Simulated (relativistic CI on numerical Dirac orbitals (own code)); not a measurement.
**Slater and spin-orbit integrals, Hs LXXXVI**

Calculated at this level of theory: Dirac-Coulomb-Breit CI, orbitals from a KLI potential per configuration, model QED (radiative potential, 1s self-energy scaled to tabulated hydrogen-like ionisation energies), unscaled Slater integrals (own radial code, finite nucleus).

Slater integrals F^k, G^k are unscaled and averaged over j, outside the closed core [Ne]; ζ comes from projecting the Hamiltonian with its Breit term on Σ l·s of the shell.

- 3s2 3p6 3d5: F^2(3d,3d) = 956600, F^4(3d,3d) = 617730, ζ(3d) = 1.361e+06 cm⁻¹; <r>(3d) = 0.1066, <r^2>(3d) = 0.01316 (bohr units).
- 3s2 3p5 3d6: ζ(3p) = 1.2329e+07, F^2(3d,3d) = 956000, F^4(3d,3d) = 617320, F^2(3p,3d) = 837950, G^1(3p,3d) = 895130, G^3(3p,3d) = 593240, ζ(3d) = 1.3551e+06 cm⁻¹; <r>(3p) = 0.1151, <r^2>(3p) = 0.01557, <r>(3d) = 0.1066, <r^2>(3d) = 0.01317 (bohr units).
- 3s2 3p4 3d7: F^2(3p,3p) = 817260, ζ(3p) = 1.233e+07, F^2(3d,3d) = 955370, F^4(3d,3d) = 616880, F^2(3p,3d) = 837690, G^1(3p,3d) = 895220, G^3(3p,3d) = 593190, ζ(3d) = 1.3493e+06 cm⁻¹; <r>(3p) = 0.1151, <r^2>(3p) = 0.01558, <r>(3d) = 0.1067, <r^2>(3d) = 0.01319 (bohr units).

**Question.** Give the Racah parameters of the d shell in 3s2 3p6 3d5.

**Answer.** B = F²/49 − 5F⁴/441 = 12519 cm⁻¹ and C = 35F⁴/441 = 49026 cm⁻¹.

Averages of the first 10 configurations, taken without configuration mixing, which lowers the lowest level and can move excited configurations by several eV; other configurations of the list can lie among them:

```json
{"Configuration": "3s2 3p6 3d5", "Parity": "even", "States": "252", "Average energy above the lowest level (eV)": "852.7"}
{"Configuration": "3s2 3p5 3d6", "Parity": "odd", "States": "1260", "Average energy above the lowest level (eV)": "2418.1"}
{"Configuration": "3s2 3p4 3d7", "Parity": "even", "States": "1800", "Average energy above the lowest level (eV)": "3997.2"}
{"Configuration": "3s 3p6 3d6", "Parity": "even", "States": "420", "Average energy above the lowest level (eV)": "4377.3"}
{"Configuration": "3p6 3d7", "Parity": "even", "States": "120", "Average energy above the lowest level (eV)": "7920.8"}
{"Configuration": "3s 3p5 3d7", "Parity": "odd", "States": "1440", "Average energy above the lowest level (eV)": "5939.9"}
{"Configuration": "3s2 3p6 3d4 4s", "Parity": "even", "States": "420", "Average energy above the lowest level (eV)": "5133.7"}
{"Configuration": "3s2 3p6 3d4 4p", "Parity": "odd", "States": "1260", "Average energy above the lowest level (eV)": "5886.8"}
{"Configuration": "3s2 3p4 3d6 4s", "Parity": "even", "States": "6300", "Average energy above the lowest level (eV)": "8250.5"}
{"Configuration": "3s2 3p5 3d5 4s", "Parity": "odd", "States": "3024", "Average energy above the lowest level (eV)": "6685.2"}
```

Timing: the run behind this needed 1.6 s of wall time on one thread (processor not recorded).
